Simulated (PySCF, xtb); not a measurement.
Al(Me)(OH)(NH2) (CH6AlNO), SMILES [CH3][Al]([OH])[NH2].

GFN2-xTB run with xtb 6.7.1 at its own geometry gives an orbital gap of 4.30 eV and a dipole moment of 0.25 D.

Coordinates come from a B3LYP-D3(BJ)/def2-SVP optimisation. The values are those of a single conformer.

Question: What does M06-2X/def2-TZVP (PySCF) give? (The exact figures need the calculation; the answer reports its results.)

Answer: gap 9.38 eV (levels -8.72 and 0.66 eV), dipole 1.84 D.
